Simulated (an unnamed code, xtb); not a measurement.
Two structures of CBeO2Te

We compare X, a singlet given by its coordinates, with Y, a singlet given by its coordinates. Both are isolated molecules in the gas phase, relaxed with BLYP-D3(BJ)/def2-SVP.

X (Å):

```tsv
atom	x (Å)	y (Å)	z (Å)
C	-0.3855	-2.7425	0.3146
Be	0.5224	-1.0073	-0.2614
O	-0.9634	-3.7015	0.7101
O	0.5510	-2.5238	-0.5902
Te	-0.8683	-0.3430	1.2778
```

Close contacts (Å): C1–Be2 2.04, C1–O3 1.19, C1–O4 1.32, C1–Te5 2.63, Be2–O4 1.55, Be2–Te5 2.18.

Y (Å):

```json
{"atom": "C", "x (Å)": "0.0000", "y (Å)": "0.0000", "z (Å)": "-1.5459"}
{"atom": "Be", "x (Å)": "0.0000", "y (Å)": "0.0000", "z (Å)": "1.2552"}
{"atom": "O", "x (Å)": "0.0000", "y (Å)": "0.0000", "z (Å)": "-2.7135"}
{"atom": "O", "x (Å)": "0.0000", "y (Å)": "0.0000", "z (Å)": "-0.3534"}
{"atom": "Te", "x (Å)": "0.0000", "y (Å)": "0.0000", "z (Å)": "3.3575"}
```

Close contacts (Å): C1–O3 1.17, C1–O4 1.19, Be2–O4 1.61, Be2–Te5 2.10.

Energies in hartree; the thermal terms are from BLYP-D3(BJ)/def2-SVP harmonic frequencies (ideal gas, rigid rotor, one conformer each, 298.15 K, 1 atm) and include the zero-point energy:

```
                                X           Y
E, CCSD(T)/def2-TZVPP  −470.499427  −470.487485
    zero-point energy     0.014064     0.014205
         H(298 K) − E     0.020175     0.021357
         G(298 K) − E    −0.016542    −0.016142
```

**Question.** Work out ΔE, ΔE₀, ΔH and ΔG for X → Y in kJ/mol (1 Eh = 2625.50 kJ/mol) and the equilibrium ratio [Y]/[X].

**Answer.** 1. ΔE = −470.487485 − (−470.499427) = +0.011942 Eh = +31.35 kJ/mol.
2. ΔE₀ = ΔE + ΔZPE = +0.011942 + (+0.000141) Eh = +31.72 kJ/mol.
3. ΔH = ΔE + (+0.001182) Eh = +34.46 kJ/mol.
4. ΔG = ΔE + (+0.000400) Eh = +32.40 kJ/mol, so ΔS = (ΔH − ΔG)/T = +6.9 J/(mol K).
5. kT = 0.9442 mEh, so K = [Y]/[X] = exp(−ΔG/kT) = exp(−13.07) ≈ 2.1 × 10^−6.

Structure X is favoured at this temperature. An error of 4 kJ/mol in ΔG would change K by a factor of 5. HF/def2-TZVPP gave ΔE the other sign. Mirror images and further conformers aren't counted.

Other levels gave ΔE = +14.0 (BLYP-D3(BJ)/def2-SVP); −30.2 (HF/def2-TZVPP); +32.6 (MP2/def2-TZVPP) kJ/mol. The correlated steps freeze 7 core orbitals; the filled d shell of Te is correlated; the last core shell of Be is correlated, in a basis made for valence electrons. Atoms past krypton carry core potentials in the def2 sets, without spin–orbit terms. Programs: unnamed code.

The unnamed code was a development build.
